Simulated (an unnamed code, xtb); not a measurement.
## Two structures of C3H10BFO2

We compare a, `COC[O+](C)[BH2-]F`, a singlet, with b, a singlet given by its coordinates. Both are isolated molecules in the gas phase, relaxed with PBE-D3(BJ)/def2-SVP; the shapes shown needn't be the lowest conformers.

a (Å):

| atom | x (Å) | y (Å) | z (Å) |
| --- | --- | --- | --- |
| C | 2.0876 | 2.5065 | -0.5782 |
| C | 1.0728 | 0.5463 | 0.2265 |
| C | -1.2898 | 1.0556 | -0.0526 |
| B | -0.3138 | -0.9237 | -1.4901 |
| F | -0.6248 | -1.8302 | -0.4832 |
| O | 1.4634 | 1.8298 | 0.5119 |
| O | -0.0922 | 0.5305 | -0.6673 |
| H | 2.9880 | 1.9531 | -0.9284 |
| H | 2.3933 | 3.5022 | -0.2081 |
| H | 1.3918 | 2.6294 | -1.4356 |
| H | 1.8229 | -0.0460 | -0.3403 |
| H | 0.7959 | 0.0473 | 1.1771 |
| H | -1.6941 | 0.3180 | 0.6698 |
| H | -2.0147 | 1.2227 | -0.8676 |
| H | -1.0342 | 2.0064 | 0.4506 |
| H | -1.2503 | -0.6321 | -2.2326 |
| H | 0.7985 | -1.0794 | -1.9959 |

b (Å):

```csv
atom,x (Å),y (Å),z (Å)
C,-2.3887,-0.7791,1.8382
C,-1.5827,0.6486,0.0809
C,0.7368,-1.7916,-1.1947
B,-1.5070,-2.0055,-0.3240
F,1.2443,-0.6136,-0.6247
O,-1.4894,-0.6274,0.7357
O,-0.6157,-1.6907,-1.3878
H,-2.1722,0.0005,2.5957
H,-3.4445,-0.7036,1.4993
H,-2.2055,-1.7840,2.2588
H,-2.5891,0.7779,-0.3727
H,-1.3879,1.4450,0.8263
H,-0.8027,0.6512,-0.6977
H,-1.1302,-2.8664,0.4728
H,-2.6819,-2.0265,-0.6842
H,1.0014,-2.6231,-0.4977
H,1.2417,-1.9162,-2.1791
```

Close contacts (Å): C1–O6 1.43, C2–O6 1.44, C3–F5 1.40, C3–O7 1.37, B4–O6 1.74, B4–O7 1.42, C1–H8 1.11, C1–H9 1.11, C1–H10 1.10, C2–H11 1.11, C2–H12 1.11, C2–H13 1.10, C3–H16 1.12, C3–H17 1.11, B4–H14 1.23, B4–H15 1.23.

Quicker runs give these differences E(b) − E(a): GFN2-xTB +0.408 eV; HF/STO-3G +0.220 eV (at GFN2-xTB geometries); r2SCAN-D4/def2-SVP +0.277 eV (at GFN2-xTB geometries).

Estimate E(b) − E(a) at the level CCSD(T)/def2-SVP + ΔMP2/def2-TZVPP.

Calculated at CCSD(T)/def2-SVP + ΔMP2/def2-TZVPP: E(b) − E(a) = +0.286 eV, so structure a lies lower.

The same difference at several levels:

```json
{"level": "GFN2-xTB", "geometry": "GFN2-xTB", "E(b) − E(a) (eV)": "+0.408", "departure from the last row (eV)": "+0.122", "job, with rough time for the two": "optimisation"}
{"level": "HF/STO-3G", "geometry": "GFN2-xTB", "E(b) − E(a) (eV)": "+0.220", "departure from the last row (eV)": "−0.066", "job, with rough time for the two": "single point, 0.4 s"}
{"level": "r2SCAN-D4/def2-SVP", "geometry": "GFN2-xTB", "E(b) − E(a) (eV)": "+0.277", "departure from the last row (eV)": "−0.009", "job, with rough time for the two": "single point, 4.2 s"}
{"level": "PBE-D3(BJ)/def2-SVP", "geometry": "PBE-D3(BJ)/def2-SVP", "E(b) − E(a) (eV)": "+0.287", "departure from the last row (eV)": "+0.001", "job, with rough time for the two": "optimisation, 32 s"}
{"level": "HF/def2-SVP", "geometry": "PBE-D3(BJ)/def2-SVP", "E(b) − E(a) (eV)": "+0.272", "departure from the last row (eV)": "−0.014", "job, with rough time for the two": "part of the CCSD(T) run"}
{"level": "MP2/def2-SVP", "geometry": "PBE-D3(BJ)/def2-SVP", "E(b) − E(a) (eV)": "+0.313", "departure from the last row (eV)": "+0.027", "job, with rough time for the two": "part of the CCSD(T) run"}
{"level": "CCSD(T)/def2-SVP", "geometry": "PBE-D3(BJ)/def2-SVP", "E(b) − E(a) (eV)": "+0.300", "departure from the last row (eV)": "+0.014", "job, with rough time for the two": "single point"}
{"level": "CCSD(T)/def2-SVP + ΔMP2/def2-TZVPP", "geometry": "PBE-D3(BJ)/def2-SVP", "E(b) − E(a) (eV)": "+0.286", "departure from the last row (eV)": "", "job, with rough time for the two": "single point, 2.1 min"}
```

The levels shown agree on the order. The largest departure from CCSD(T)/def2-SVP + ΔMP2/def2-TZVPP is that of GFN2-xTB, 0.122 eV. The last row adds to CCSD(T) the change of the MP2 difference between the two basis sets, here −0.014 eV.

With thermal terms from frequencies at re-optimised GFN2-xTB minima (ideal gas, soft modes damped towards free rotors, one conformer each, 298.15 K, 1 atm): on the last row, ΔE + ΔZPE = +0.269, ΔH = +0.272, ΔG = +0.266 eV.

The correlated steps freeze 7 core orbitals. Run with the unnamed code, xtb 6.7.1; the last row on 4 threads of Arm Neoverse V1 on a shared host.
